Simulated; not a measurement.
Consider the homolysis of the Ge–Si bond: `C#C[SiH2][GeH3]` → `[GeH3]`• + `C#C[SiH2]`•.

Program: an electronic-structure code. Geometries: PBE0-D4/def2-TZVP. ΔE: electronic, gas phase. CCSD(T)/CBS adds triple-zeta CCSD(T) − MP2 to the extrapolated MP2 energy (def2 sets, frozen cores). DFT in def2-TZVPP. B3LYP here is the variant with VWN-RPA as its local correlation; programs differ in this. HSE06 is defined as in plane-wave codes. Open shells (•) are unrestricted, without spin–orbit coupling. For Ge outer-core shells are correlated without core-valence functions, which leaves a few kJ/mol of doubt a bond. Scalar relativity is left out up to krypton.

```tsv
level	ΔE (kcal/mol)	difference from CCSD(T)/CBS
LDA (SPW92)	81.6	3.8
PBE-D4	72.3	-5.5
revPBE-D4	69.6	-8.2
BLYP-D4	69.6	-8.2
r2SCAN-D4	70.0	-7.8
B97M-V	74.2	-3.6
PBE0-D4	73.1	-4.7
B3LYP-D4	71.6	-6.2
r2SCANh-D4	70.1	-7.7
r2SCAN0-D4	70.2	-7.6
HSE06-D4	72.9	-4.9
BHLYP-D4	72.5	-5.3
ωB97M-V	75.1	-2.7
B2PLYP	72.0	-5.8
PBE	70.5	-7.3
revPBE	66.2	-11.6
BLYP	66.2	-11.6
r2SCAN	69.5	-8.3
PBE0	71.5	-6.3
B3LYP	68.8	-9.0
r2SCANh	69.5	-8.3
r2SCAN0	69.6	-8.2
HSE06	71.4	-6.4
BHLYP	69.8	-8.0
CAM-B3LYP	71.1	-6.7
LC-ωPBE	72.2	-5.6
RPA@PBE/def2-TZVPP	72.1	-5.7
HF/def2-SVP	52.9	-24.9
MP2/def2-SVP	75.0	-2.8
HF/def2-TZVPP	53.0	-24.8
MP2/def2-TZVPP	79.8	2.0
SCS-MP2/def2-TZVPP	80.0	2.2
CCSD/def2-TZVPP	73.2	-4.6
CCSD(T)/def2-TZVPP	74.8	-3.0
HF/def2-QZVPP	52.7	-25.1
MP2/def2-QZVPP	81.3	3.5
SCS-MP2/def2-QZVPP	81.7	3.9
HF/CBS(def2)	52.6	-25.2
MP2/CBS(def2)	82.7	4.9
CCSD/CBS(def2)	76.1	-1.7
CCSD(T)/CBS	77.8	0
```

Largest T1 diagnostic among the species: 0.030.

From BLYP to BHLYP (50 % exact exchange), in def2-TZVPP and without D4, ΔE moves by +3.7 kcal/mol. Leaving LDA and LC-ωPBE aside and taking each functional with its dispersion term where it has one, the values, not all of them listed here, spread over 7.7 kcal/mol, from BLYP-D4 to ωB97X-V. LDA lies +11.1 kcal/mol from PBE without D4, its usual overbinding.

CCSD(T)/CBS has its own doubt, a few kJ/mol and more with outer-core shells, so smaller differences from it don't rank the levels.

Wall-clock times of runs on species here (4 to 10 atoms): revPBE-D4/def2-TZVPP single point (3 runs), 0.7 to 2.2 s each; PBE-D4/def2-TZVPP single point (3 runs), 0.7 to 3.6 s each; B3LYP-D4/def2-TZVPP single point (3 runs), 0.95 to 7 s each; r2SCAN-D4/def2-TZVPP single point (3 runs), 1.5 to 7 s each; PBE0-D4/def2-TZVP relaxation (3 runs), 3.5 to 28 s each; PBE0-D4/def2-TZVP vibrational analysis (3 runs), 6.5 s to 2 min each. They ran on 2 to 4 threads of Arm Neoverse N1 (where recorded). Some hosts were shared with other jobs. The program was a development build.
